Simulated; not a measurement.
Gas-phase electronic energies from the program, PBE0-D4/def2-TZVP geometries. CCSD(T)/CBS is the MP2 limit (def2-TZVPP, def2-QZVPP) plus CCSD(T) − MP2 in def2-TZVPP, frozen cores. This one scheme is used for every species. Functionals use def2-TZVPP. One conformer a species, not always the lowest.

`BCCBO` + H₂O → `OBCO` + `BC`  (formal hydrolysis of a C–C bond)

`BCCBO`:

Cartesian coordinates in Å:
```
B 1.019 1.588 -1.237
C 0.801 0.514 -0.143
C -0.563 -0.180 -0.045
B -0.570 -1.464 0.857
O -1.551 -1.757 1.743
H 0.284 1.670 -2.182
H 1.972 2.314 -1.188
H 1.148 0.865 0.836
H 1.576 -0.231 -0.419
H -1.328 0.544 0.265
H -0.864 -0.501 -1.053
H 0.315 -2.275 0.787
H -2.240 -1.087 1.779
```

H₂O:

Z-matrix (Å, degrees):
```
O
H 1 0.960
H 1 0.960 2 105.1
```

`OBCO`:

Cartesian coordinates in Å:
```
O -0.533 -0.780 -1.222
B -0.320 0.404 -0.595
C 0.364 0.345 0.806
O 0.694 -0.945 1.279
H -0.955 -0.707 -2.081
H -0.649 1.440 -1.107
H 1.271 0.972 0.776
H -0.292 0.851 1.534
H 0.419 -1.580 0.611
```

`BC`:

Cartesian coordinates in Å:
```
B 0.363 -0.507 0.619
C -0.225 0.356 -0.524
H -0.091 -1.587 0.872
H 1.241 -0.087 1.319
H -0.710 -0.203 -1.326
H -1.031 0.924 -0.025
H 0.453 1.104 -0.937
```

CCSD(T)/CBS gives +10.1 kcal/mol.

Another level gave +7.2 kcal/mol. Which?
A. MP2/def2-TZVPP
B. SCS-MP2/def2-TZVPP
C. r2SCAN/def2-TZVPP
D. HF/def2-TZVPP

C. r2SCAN 7.2, SCS-MP2/def2-TZVPP 9.4, MP2/def2-TZVPP 10.7, HF/def2-TZVPP 5.8 kcal/mol.

Largest T1 diagnostic among the species: 0.012.

The D4 term adds +1.2 kcal/mol with B3LYP and +0.7 kcal/mol with PBE0; it sums over pairs of atoms, weighted by their polarisabilities, and B3LYP, whose exchange is more repulsive, gets the larger term. In def2-TZVPP, CCSD(T) changes the Hartree–Fock value by +3.5 kcal/mol (the triples alone add +0.3 kcal/mol) and MP2 changes it by +4.9 kcal/mol.

B3LYP here is the variant with VWN-RPA as its local correlation; programs differ in this.

CCSD(T)/CBS has its own doubt, a few kJ/mol and more with outer-core shells, so smaller differences from it don't rank the levels.

Wall times of runs on species here (3 to 13 atoms): PBE0-D4/def2-TZVPP single point (4 runs), 0.2 to 2.8 s each on 2 to 4 threads; PBE0-D4/def2-TZVP relaxation (4 runs), 0.8 to 49 s each on 2 to 4 threads; MP2/def2-QZVPP single point (2 runs), 13 to 26 s each on 2 to 4 threads; PBE0-D4/def2-TZVP vibrational analysis (3 runs), 0.8 to 75 s each on 2 threads. The processor was Arm Neoverse V2 (where recorded). Some hosts were shared with other jobs. The program was a development build.
